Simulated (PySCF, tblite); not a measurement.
Isomers of C5H13NSSi, one GFN2-xTB conformer each. Single-point energies are computed at PBE0/pcSseg-1 (PySCF, gas phase, no added dispersion term), electronic only.

```tsv
SMILES	GFN2-xTB relative energy (kcal/mol)
[H]/N=C(/CC)CCS[SiH3]	20.1
C=C(SC)[C@H](C)[SiH2]N	35.6
C=C(C)CN(C)[SiH2]S	5.3
[H]/N=C\C(C)(C)[SiH2]SC	30.1
C=CCCN(C)[SiH2]S	10.8
CCC1(N[SiH2]S)CC1	0.0
CN(CC1CC1)[SiH2]S	4.5
```

Conformers: `[H]/[N:4]=[C:3](/[CH2:2][CH3:1])[CH2:5][CH2:6][S:7][SiH3:8]` with C1–C2–C3–N4 4°, C2–C3–C5–C6 -116°, C3–C5–C6–S7 67°, C5–C6–S7–Si8 -94°; `[CH2:1]=[C:2]([S:3][CH3:4])[C@H:5]([CH3:6])[SiH2:7][NH2:8]` with C1–C2–S3–C4 10°, C1–C2–C5–C6 41°, C2–C5–Si7–N8 -45°, C5–Si7–N8–H -172° and -30°; `[CH2:1]=[C:2]([CH3:3])[CH2:4][N:5]([CH3:6])[SiH2:7][SH:8]` with C1–C2–C4–N5 117°, C2–C4–N5–C6 -66°, C4–N5–Si7–S8 28°, N5–Si7–S8–H 64°; `[H]/[N:8]=[CH:7]\[C:4]([SiH2:3][S:2][CH3:1])([CH3:5])[CH3:6]` with C1–S2–Si3–C4 -178°, S2–Si3–C4–C5 -62°, Si3–C4–C7–N8 99°; `[CH2:1]=[CH:2][CH2:3][CH2:4][N:5]([CH3:6])[SiH2:7][SH:8]` with C1–C2–C3–C4 75°, C2–C3–C4–N5 67°, C3–C4–N5–C6 -81°, C4–N5–Si7–S8 39°, N5–Si7–S8–H 60°; `[CH3:1][CH2:2][C:3]1([NH:4][SiH2:5][SH:6])[CH2:7][CH2:8]1` with C1–C2–C3–N4 65°, C2–C3–N4–Si5 -136°, C3–N4–Si5–S6 177°, N4–Si5–S6–H 75°; `[CH3:1][N:2]([CH2:3][CH:4]1[CH2:5][CH2:6]1)[SiH2:7][SH:8]` with C1–N2–C3–C4 -78°, N2–C3–C4–C5 -86°, C1–N2–Si7–S8 -32°, N2–Si7–S8–H 87°.

Question: What does PBE0/pcSseg-1 give for the same structures?

Answer: 
```
                 SMILES  PBE0/pcSseg-1 E (Eh)  PBE0/pcSseg-1 (kcal/mol)  GFN2-xTB (kcal/mol)  point group
      CCC1(N[SiH2]S)CC1            -940.18371                       0.0                  0.0           C1
     C=C(C)CN(C)[SiH2]S            -940.17894                       3.0                  5.3           C1
[H]/N=C\C(C)(C)[SiH2]SC            -940.17048                       8.3                 30.1           C1
      CN(CC1CC1)[SiH2]S            -940.16945                       9.0                  4.5           C1
       C=CCCN(C)[SiH2]S            -940.16919                       9.1                 10.8           C1
 C=C(SC)[C@H](C)[SiH2]N            -940.16657                      10.8                 35.6           C1
  [H]/N=C(/CC)CCS[SiH3]            -940.16645                      10.8                 20.1           C1
```

Both levels put the same isomer lowest; measured from each level's own lowest isomer, the values differ by up to 24.8 kcal/mol (C=C(SC)[C@H](C)[SiH2]N: 35.6 against 10.8). As drawn, the lowest has a three-membered ring and an S–H bond, which the highest lacks; the highest has a C=N bond, which the lowest lacks. Neighbours under 2.5 kcal/mol apart ([H]/N=C\C(C)(C)[SiH2]SC and CN(CC1CC1)[SiH2]S; CN(CC1CC1)[SiH2]S and C=CCCN(C)[SiH2]S; C=CCCN(C)[SiH2]S and C=C(SC)[C@H](C)[SiH2]N; C=C(SC)[C@H](C)[SiH2]N and [H]/N=C(/CC)CCS[SiH3]) can change places with a better method, another conformer or zero-point energy.

Question: Which frontier levels, dipoles and rotational constants go with these structures?

Answer: 
```json
{"SMILES": "CCC1(N[SiH2]S)CC1", "HOMO (eV, PBE0/pcSseg-1)": "-6.60", "LUMO (eV)": "0.42", "dipole (D)": "2.42", "A, B, C (MHz)": "2382, 752.2, 649.7"}
{"SMILES": "C=C(C)CN(C)[SiH2]S", "HOMO (eV, PBE0/pcSseg-1)": "-6.63", "LUMO (eV)": "0.39", "dipole (D)": "1.94", "A, B, C (MHz)": "2102, 887.6, 739.5"}
{"SMILES": "[H]/N=C\\C(C)(C)[SiH2]SC", "HOMO (eV, PBE0/pcSseg-1)": "-6.95", "LUMO (eV)": "-0.43", "dipole (D)": "2.00", "A, B, C (MHz)": "2762, 761.9, 707.0"}
{"SMILES": "CN(CC1CC1)[SiH2]S", "HOMO (eV, PBE0/pcSseg-1)": "-6.47", "LUMO (eV)": "0.49", "dipole (D)": "2.60", "A, B, C (MHz)": "3216, 679.3, 607.8"}
{"SMILES": "C=CCCN(C)[SiH2]S", "HOMO (eV, PBE0/pcSseg-1)": "-6.41", "LUMO (eV)": "0.09", "dipole (D)": "2.12", "A, B, C (MHz)": "2695, 723.7, 635.2"}
{"SMILES": "C=C(SC)[C@H](C)[SiH2]N", "HOMO (eV, PBE0/pcSseg-1)": "-6.12", "LUMO (eV)": "0.32", "dipole (D)": "1.00", "A, B, C (MHz)": "1901, 1009, 796.3"}
{"SMILES": "[H]/N=C(/CC)CCS[SiH3]", "HOMO (eV, PBE0/pcSseg-1)": "-6.91", "LUMO (eV)": "-0.09", "dipole (D)": "1.57", "A, B, C (MHz)": "1798, 979.4, 804.0"}
```

Question: What happens when harmonic zero-point energies from GFN2-xTB frequencies are added?

Answer: 
| SMILES | ZPE (kcal/mol) | electronic (kcal/mol) | with ZPE (kcal/mol) |
| --- | --- | --- | --- |
| CCC1(N[SiH2]S)CC1 | 105.3 | 0.0 | 0.0 |
| C=C(C)CN(C)[SiH2]S | 104.5 | 3.0 | 2.2 |
| [H]/N=C\C(C)(C)[SiH2]SC | 105.9 | 8.3 | 8.9 |
| CN(CC1CC1)[SiH2]S | 105.8 | 9.0 | 9.4 |
| C=CCCN(C)[SiH2]S | 104.8 | 9.1 | 8.7 |
| C=C(SC)[C@H](C)[SiH2]N | 104.7 | 10.8 | 10.1 |
| [H]/N=C(/CC)CCS[SiH3] | 105.3 | 10.8 | 10.9 |

The zero-point energies span 1.4 kcal/mol. The lowest isomer stays, but the order above it changes.

Wall times with 21 atoms in the input: PBE0/pcSseg-1 NMR shielding in PySCF (7 runs), 41 s to 1.8 min each. They ran on one thread of various Arm Neoverse and Intel Xeon processors. The times give a sense of scale. The hosts were shared with other jobs.
